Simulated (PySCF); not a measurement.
PySCF job for GeHCl3, SMILES [Cl][GeH]([Cl])[Cl], HF/def2-TZVP. The structure is a stationary point at r2SCAN-D4/def2-SVP. The isomer is the one that the SMILES or the coordinates give; other isomers of the formula were not compared.

```python
import numpy as np
from pyscf import gto, scf, dft, lo
from pyscf.data import radii
from pyscf.prop.polarizability import rks as pol

mol = gto.M(
    atom='''
    Ge   -0.00000000    0.00000000    0.43698295
    Cl    1.73669978   -1.00268408   -0.31263058
    Cl   -1.73669978   -1.00268409   -0.31263058
    Cl   -0.00000000    2.00536817   -0.31263058
    H    -0.00000001    0.00000000    1.96070531
    ''',
    basis='def2-TZVP',
    charge=0,
    spin=0,
    symmetry=True,
    max_memory=1600,
    verbose=4,
)
mf = scf.RHF(mol).density_fit(auxbasis='def2-universal-jkfit')
mf.conv_tol = 1e-10
mf.max_cycle = 100
mf.kernel()
mf.analyze()

# [left out here: the lines that compute and print the populations, bond orders and multipoles]
```

It prints:

```
PySCF version 2.14.0

[INPUT] verbose = 4
[INPUT] num. atoms = 5
[INPUT] num. electrons = 84
[INPUT] charge = 0
[INPUT] spin (= nelec alpha-beta = 2S) = 0
[INPUT] symmetry True subgroup None
[INPUT] Mole.unit = angstrom
[INPUT] Symbol           X                Y                Z      unit          X                Y                Z       unit  Magmom
[INPUT]  1 Ge     0.000000000000   0.000000000000   0.436982950000 AA    0.000000000000   0.000000000000   0.825778096605 Bohr   0.0
[INPUT]  2 Cl     1.736699780000  -1.002684080000  -0.312630580000 AA    3.281886944792  -1.894798300661  -0.590786174364 Bohr   0.0
[INPUT]  3 Cl    -1.736699780000  -1.002684090000  -0.312630580000 AA   -3.281886944792  -1.894798319559  -0.590786174364 Bohr   0.0
[INPUT]  4 Cl     0.000000000000   2.005368170000  -0.312630580000 AA    0.000000000000   3.789596620220  -0.590786174364 Bohr   0.0
[INPUT]  5 H     -0.000000010000   0.000000000000   1.960705310000 AA   -0.000000018897   0.000000000000   3.705196046880 Bohr   0.0

nuclear repulsion = 555.49590026159
point group symmetry = C3v, use subgroup Cs
symmetry origin: [-2.24967396e-10  0.00000000e+00  2.92457614e-09]
symmetry axis x: [ 8.66025403e-01  5.00000002e-01 -1.93818580e-10]
symmetry axis y: [ 2.23802424e-10 -9.86058532e-18  1.00000000e+00]
symmetry axis z: [ 5.00000002e-01 -8.66025403e-01 -1.11901221e-10]
num. orbitals of irrep A' = 99
num. orbitals of irrep A" = 66
number of shells = 59
number of NR pGTOs = 297
number of NR cGTOs = 165
basis = def2-TZVP
ecp = {}


[settings echo left out]
init E= -3454.24881304814
HOMO (A') = -0.385133100502802  LUMO (A') = 0.00735394313676707  gap/eV = 10.68012
cycle= 1 E= -3454.53123449955  delta_E= -0.282  |g|= 0.617  |ddm|= 1.86
HOMO (A") = -0.467866682939209  LUMO (A') = 0.0190303244819603  gap/eV = 13.24914
cycle= 2 E= -3454.59168037144  delta_E= -0.0604  |g|= 0.475  |ddm|= 0.73
HOMO (A") = -0.46737169457025  LUMO (A') = 0.0739269963170734  gap/eV = 14.72949
[...]
MO #82 (A" #31), energy= 1.0780728707214 occ= 0
MO #83 (A' #52), energy= 1.1652601532242 occ= 0
MO #84 (A' #53), energy= 1.23120549493779 occ= 0
MO #85 (A" #32), energy= 1.23120549479387 occ= 0
MO #86 (A' #54), energy= 1.30417529375873 occ= 0
MO #87 (A' #55), energy= 1.31320635761268 occ= 0
MO #88 (A" #33), energy= 1.31320635836477 occ= 0
MO #89 (A' #56), energy= 1.36004050909268 occ= 0
MO #90 (A" #34), energy= 1.36004050898051 occ= 0
MO #91 (A' #57), energy= 1.43080606034076 occ= 0
MO #92 (A" #35), energy= 1.44867265536348 occ= 0
MO #93 (A' #58), energy= 1.48727873385707 occ= 0
MO #94 (A" #36), energy= 1.4872787342345 occ= 0
MO #95 (A' #59), energy= 1.52985685150242 occ= 0
MO #96 (A' #60), energy= 2.01779586347051 occ= 0
MO #97 (A" #37), energy= 2.01779586376339 occ= 0
MO #98 (A" #38), energy= 2.08958141981784 occ= 0
MO #99 (A' #61), energy= 2.09566022596415 occ= 0
MO #100 (A" #39), energy= 2.0956602258548 occ= 0
MO #101 (A' #62), energy= 2.1111324518946 occ= 0
MO #102 (A' #63), energy= 2.11800872598318 occ= 0
MO #103 (A" #40), energy= 2.11800872658945 occ= 0
MO #104 (A" #41), energy= 2.15242892628019 occ= 0
MO #105 (A' #64), energy= 2.17037073970188 occ= 0
MO #106 (A" #42), energy= 2.17037074005856 occ= 0
MO #107 (A' #65), energy= 2.21088284106862 occ= 0
MO #108 (A" #43), energy= 2.21088284169854 occ= 0
MO #109 (A' #66), energy= 2.22881099890322 occ= 0
MO #110 (A' #67), energy= 2.23125142093597 occ= 0
MO #111 (A" #44), energy= 2.25754698727603 occ= 0
MO #112 (A' #68), energy= 2.25754698805819 occ= 0
MO #113 (A" #45), energy= 2.36924798432987 occ= 0
MO #114 (A' #69), energy= 2.38689638072306 occ= 0
MO #115 (A' #70), energy= 2.39143256855819 occ= 0
MO #116 (A" #46), energy= 2.39143256855824 occ= 0
MO #117 (A' #71), energy= 2.39203297401418 occ= 0
MO #118 (A" #47), energy= 2.3920329739689 occ= 0
MO #119 (A" #48), energy= 2.392939765783 occ= 0
MO #120 (A' #72), energy= 2.405562056914 occ= 0
MO #121 (A" #49), energy= 2.40556205705452 occ= 0
MO #122 (A" #50), energy= 2.45081462159855 occ= 0
MO #123 (A' #73), energy= 2.45081462331033 occ= 0
MO #124 (A' #74), energy= 2.45638981195406 occ= 0
MO #125 (A' #75), energy= 2.4730110362596 occ= 0
MO #126 (A' #76), energy= 2.51667624704266 occ= 0
MO #127 (A" #51), energy= 2.51667624696249 occ= 0
MO #128 (A' #77), energy= 2.53173924823846 occ= 0
MO #129 (A" #52), energy= 2.53323838480822 occ= 0
MO #130 (A' #78), energy= 2.53323838580318 occ= 0
MO #131 (A' #79), energy= 2.55741056084957 occ= 0
MO #132 (A" #53), energy= 2.5835590447224 occ= 0
MO #133 (A" #54), energy= 2.58734382391203 occ= 0
MO #134 (A' #80), energy= 2.58734382460565 occ= 0
MO #135 (A' #81), energy= 2.66903734597402 occ= 0
MO #136 (A" #55), energy= 2.66903734650755 occ= 0
MO #137 (A' #82), energy= 2.71853266175619 occ= 0
MO #138 (A" #56), energy= 2.71853266192204 occ= 0
MO #139 (A' #83), energy= 2.73466156065088 occ= 0
MO #140 (A' #84), energy= 2.77423766075443 occ= 0
MO #141 (A" #57), energy= 2.80903123713491 occ= 0
MO #142 (A" #58), energy= 3.05811776953501 occ= 0
MO #143 (A' #85), energy= 3.05811777122544 occ= 0
MO #144 (A' #86), energy= 3.12222307818184 occ= 0
MO #145 (A' #87), energy= 3.17536891037703 occ= 0
MO #146 (A" #59), energy= 3.17536891379731 occ= 0
MO #147 (A" #60), energy= 3.24038649246882 occ= 0
MO #148 (A' #88), energy= 3.24038649419262 occ= 0
MO #149 (A' #89), energy= 3.31115930959467 occ= 0
MO #150 (A' #90), energy= 4.88699319982106 occ= 0
MO #151 (A' #91), energy= 5.20697043527097 occ= 0
MO #152 (A" #61), energy= 5.20697043993617 occ= 0
MO #153 (A' #92), energy= 6.13120935962975 occ= 0
MO #154 (A" #62), energy= 11.4686494253884 occ= 0
MO #155 (A' #93), energy= 11.4686494256987 occ= 0
MO #156 (A' #94), energy= 11.4844000456305 occ= 0
MO #157 (A" #63), energy= 11.4844000455252 occ= 0
MO #158 (A" #64), energy= 11.4868870041423 occ= 0
MO #159 (A' #95), energy= 11.4875345374211 occ= 0
MO #160 (A' #96), energy= 11.7380212585081 occ= 0
MO #161 (A' #97), energy= 11.7796602646804 occ= 0
MO #162 (A" #65), energy= 11.7796602653709 occ= 0
MO #163 (A' #98), energy= 25.7679313580825 occ= 0
MO #164 (A" #66), energy= 25.7679313581101 occ= 0
MO #165 (A' #99), energy= 25.8779862890997 occ= 0
 ** Mulliken pop on meta-lowdin orthogonal AOs  **
 ** Mulliken pop  **
pop of  0 Ge 1s           1.99998
pop of  0 Ge 2s           1.99980
pop of  0 Ge 3s           1.99916
pop of  0 Ge 4s           0.99463
pop of  0 Ge 5s           0.00660
pop of  0 Ge 6s           0.00153
pop of  0 Ge 2px          1.99997
pop of  0 Ge 2py          1.99997
pop of  0 Ge 2pz          1.99997
pop of  0 Ge 3px          1.99983
pop of  0 Ge 3py          1.99983
pop of  0 Ge 3pz          1.99986
pop of  0 Ge 4px          0.54615
pop of  0 Ge 4py          0.54615
pop of  0 Ge 4pz          0.76826
pop of  0 Ge 5px          0.01482
pop of  0 Ge 5py          0.01482
pop of  0 Ge 5pz          0.01325
pop of  0 Ge 6px          0.00090
pop of  0 Ge 6py          0.00090
pop of  0 Ge 6pz          0.00081
pop of  0 Ge 3dxy         1.99981
pop of  0 Ge 3dyz         1.99988
pop of  0 Ge 3dz^2        1.99975
pop of  0 Ge 3dxz         1.99988
pop of  0 Ge 3dx2-y2      1.99981
pop of  0 Ge 4dxy         0.00723
pop of  0 Ge 4dyz         0.00500
pop of  0 Ge 4dz^2        0.00885
pop of  0 Ge 4dxz         0.00500
pop of  0 Ge 4dx2-y2      0.00723
pop of  0 Ge 5dxy         0.00317
pop of  0 Ge 5dyz         0.00271
pop of  0 Ge 5dz^2        0.00272
pop of  0 Ge 5dxz         0.00271
pop of  0 Ge 5dx2-y2      0.00317
pop of  0 Ge 6dxy         0.00107
pop of  0 Ge 6dyz         0.00035
pop of  0 Ge 6dz^2        0.00084
pop of  0 Ge 6dxz         0.00035
pop of  0 Ge 6dx2-y2      0.00107
pop of  0 Ge 4f-3         0.00200
pop of  0 Ge 4f-2         0.00082
pop of  0 Ge 4f-1         0.00106
pop of  0 Ge 4f+0         0.00184
pop of  0 Ge 4f+1         0.00106
pop of  0 Ge 4f+2         0.00082
pop of  0 Ge 4f+3         0.00223
pop of  1 Cl 1s           2.00000
pop of  1 Cl 2s           1.99995
pop of  1 Cl 3s           1.86782
pop of  1 Cl 4s           0.00105
pop of  1 Cl 5s           0.00010
pop of  1 Cl 2px          1.99999
pop of  1 Cl 2py          1.99999
pop of  1 Cl 2pz          1.99999
pop of  1 Cl 3px          1.66830
pop of  1 Cl 3py          1.85055
pop of  1 Cl 3pz          1.89986
pop of  1 Cl 4px          0.00149
pop of  1 Cl 4py          0.00132
pop of  1 Cl 4pz          0.00173
pop of  1 Cl 5px          0.00052
pop of  1 Cl 5py          0.00033
pop of  1 Cl 5pz          0.00029
pop of  1 Cl 6px          0.00027
pop of  1 Cl 6py          0.00017
pop of  1 Cl 6pz          0.00016
pop of  1 Cl 3dxy         0.00712
pop of  1 Cl 3dyz         0.00199
pop of  1 Cl 3dz^2        0.00249
pop of  1 Cl 3dxz         0.00478
pop of  1 Cl 3dx2-y2      0.00422
pop of  1 Cl 4dxy         0.00028
pop of  1 Cl 4dyz         0.00014
pop of  1 Cl 4dz^2        0.00015
pop of  1 Cl 4dxz         0.00028
pop of  1 Cl 4dx2-y2      0.00028
pop of  1 Cl 4f-3         0.00038
pop of  1 Cl 4f-2         0.00027
pop of  1 Cl 4f-1         0.00006
pop of  1 Cl 4f+0         0.00016
pop of  1 Cl 4f+1         0.00017
pop of  1 Cl 4f+2         0.00015
pop of  1 Cl 4f+3         0.00021
pop of  2 Cl 1s           2.00000
pop of  2 Cl 2s           1.99995
pop of  2 Cl 3s           1.86782
pop of  2 Cl 4s           0.00105
pop of  2 Cl 5s           0.00010
pop of  2 Cl 2px          1.99999
pop of  2 Cl 2py          1.99999
pop of  2 Cl 2pz          1.99999
pop of  2 Cl 3px          1.66830
pop of  2 Cl 3py          1.85055
pop of  2 Cl 3pz          1.89986
pop of  2 Cl 4px          0.00149
pop of  2 Cl 4py          0.00132
pop of  2 Cl 4pz          0.00173
pop of  2 Cl 5px          0.00052
pop of  2 Cl 5py          0.00033
pop of  2 Cl 5pz          0.00029
pop of  2 Cl 6px          0.00027
pop of  2 Cl 6py          0.00017
pop of  2 Cl 6pz          0.00016
pop of  2 Cl 3dxy         0.00712
pop of  2 Cl 3dyz         0.00199
pop of  2 Cl 3dz^2        0.00249
pop of  2 Cl 3dxz         0.00478
pop of  2 Cl 3dx2-y2      0.00422
pop of  2 Cl 4dxy         0.00028
pop of  2 Cl 4dyz         0.00014
pop of  2 Cl 4dz^2        0.00015
pop of  2 Cl 4dxz         0.00028
pop of  2 Cl 4dx2-y2      0.00028
pop of  2 Cl 4f-3         0.00038
pop of  2 Cl 4f-2         0.00027
pop of  2 Cl 4f-1         0.00006
pop of  2 Cl 4f+0         0.00016
pop of  2 Cl 4f+1         0.00017
pop of  2 Cl 4f+2         0.00015
pop of  2 Cl 4f+3         0.00021
pop of  3 Cl 1s           2.00000
pop of  3 Cl 2s           1.99995
pop of  3 Cl 3s           1.86782
pop of  3 Cl 4s           0.00105
pop of  3 Cl 5s           0.00010
pop of  3 Cl 2px          2.00000
pop of  3 Cl 2py          1.99999
pop of  3 Cl 2pz          1.99999
pop of  3 Cl 3px          1.94168
pop of  3 Cl 3py          1.57717
pop of  3 Cl 3pz          1.89986
pop of  3 Cl 4px          0.00123
pop of  3 Cl 4py          0.00157
pop of  3 Cl 4pz          0.00173
pop of  3 Cl 5px          0.00023
pop of  3 Cl 5py          0.00062
pop of  3 Cl 5pz          0.00029
pop of  3 Cl 6px          0.00012
pop of  3 Cl 6py          0.00032
pop of  3 Cl 6pz          0.00016
pop of  3 Cl 3dxy         0.00278
pop of  3 Cl 3dyz         0.00618
pop of  3 Cl 3dz^2        0.00249
pop of  3 Cl 3dxz         0.00059
pop of  3 Cl 3dx2-y2      0.00856
pop of  3 Cl 4dxy         0.00029
pop of  3 Cl 4dyz         0.00035
pop of  3 Cl 4dz^2        0.00015
pop of  3 Cl 4dxz         0.00006
pop of  3 Cl 4dx2-y2      0.00027
pop of  3 Cl 4f-3         0.00038
pop of  3 Cl 4f-2         0.00009
pop of  3 Cl 4f-1         0.00023
pop of  3 Cl 4f+0         0.00016
pop of  3 Cl 4f+1         0.00000
pop of  3 Cl 4f+2         0.00034
pop of  3 Cl 4f+3         0.00021
pop of  4 H 1s            1.06940
pop of  4 H 2s            0.00638
pop of  4 H 3s            0.00088
pop of  4 H 2px           0.00009
pop of  4 H 2py           0.00009
pop of  4 H 2pz           0.00451
 [note: PySCF takes these on meta-Lowdin orbitals]
 ** Mulliken atomic charges  **
charge of    0Ge =      1.03240
charge of    1Cl =     -0.31702
charge of    2Cl =     -0.31702
charge of    3Cl =     -0.31702
charge of    4H =     -0.08135
Dipole moment(X, Y, Z, Debye):  0.00000,  0.00000,  1.65346
Mulliken charges [ 0.9669 -0.3437 -0.3437 -0.3437  0.0641] spin [0. 0. 0. 0. 0.]
lowdin charges [-0.2315  0.0982  0.0982  0.0982 -0.063 ] spin [0. 0. 0. 0. 0.]
meta_lowdin charges [ 1.0324 -0.317  -0.317  -0.317  -0.0813] spin [0. 0. 0. 0. 0.]
IAO charges [ 1.1062 -0.3298 -0.3298 -0.3298 -0.1167] spin [0. 0. 0. 0. 0.]
bond order Ge1-Cl2: Mayer 0.989, Wiberg (Lowdin) 1.684
bond order Ge1-Cl3: Mayer 0.989, Wiberg (Lowdin) 1.684
bond order Ge1-Cl4: Mayer 0.989, Wiberg (Lowdin) 1.684
bond order Ge1-H5: Mayer 0.928, Wiberg (Lowdin) 0.954
dipole / D [0.     0.     1.6535] traceless quadrupole (Buckingham) / D A [[-2.1029 -0.     -0.    ]
 [-0.     -2.1029 -0.    ]
 [-0.     -0.      4.2059]]
ESP charges [ 0.1842 -0.0924 -0.0924 -0.0921  0.0927]
Isotropic polarizability 58.6690285507
Polarizability anisotropy 14.0413718744
```

The run converged.

Cost: roughly 22 core-seconds.
